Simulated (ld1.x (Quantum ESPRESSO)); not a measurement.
**Wu–Cohen TM dataset for Mn, fully relativistic all-electron reference.**

ld1.x (Quantum ESPRESSO) 7.5 input, shortened:

```
&input
   title='Mn', zed=25., rel=2, dft='WC', iswitch=3,
   config='[Ar] 3d5 4s2 4p0', rel_dist='average'
 /
 &inputp
   pseudotype=2, tm=.true., lloc=2,
   nlcc=.true., new_core_ps=.true., rcore=1.25
 /
3
4S  1  0   2.00   0.00  2.25  2.25  0.0
4P  2  1   0.00   0.00  2.85  2.85  0.0
3D  3  2   5.00   0.00  2.05  2.05  0.0
 &test
   configts(1)='3d5 4s2 4p0'
 /
```

Open shells are filled in proportion to 2j + 1 (rel_dist='average').

All-electron outer shells of the reference configuration (Wu–Cohen, scalar-relativistic, ld1.x):

```
shell  level (eV)  outermost node (bohr)  outermost maximum (bohr)
   3s      -85.68                   0.34                      0.74
   3p      -54.52                   0.31                      0.75
   3d       -6.80                      –                      0.76
   4s       -5.14                   1.05                      2.51
   4p       -1.33                   1.16                      3.38
```

Q: Estimate the cutoffs (Ry, on a coarse ladder) from which the occupation-weighted sum of valence levels, in a spherical-Bessel basis at the reference potential, stays within 10 and 1 mRy of its value at 400 Ry.

A: 70 Ry and 100 Ry.

Q: Does the potential have ghost states?

A: Ghost states, extra bound levels that the all-electron valence spectrum of the same l lacks: s at -107.2 eV, p3/2 at -19.7 eV, p1/2 at -17.2 eV. A true bound ghost makes a file unfit for plane-wave use.

Q: Which valence shell sets the plane-wave cutoff?

A: 3d: its level needs 70 Ry to come within 1 mRy, against 18 Ry for 4s.

Q: Tests: 3d5 4s1 4p0; 3d5 4s0 4p0; 3d4 4s0 4p0; 3d4 4s2 4p0; 3d3 4s0 4p0; 3d6 4s1 4p0; 3d6 4s0 4p0. Which has the largest error in its energy relative to the reference configuration, and how large is it?

A: 3d3 4s0 4p0, with -932 meV (all-electron minus pseudo) on +107.21 eV.

Run time: the calculation behind this took 2.1 s on one thread (processor not recorded).
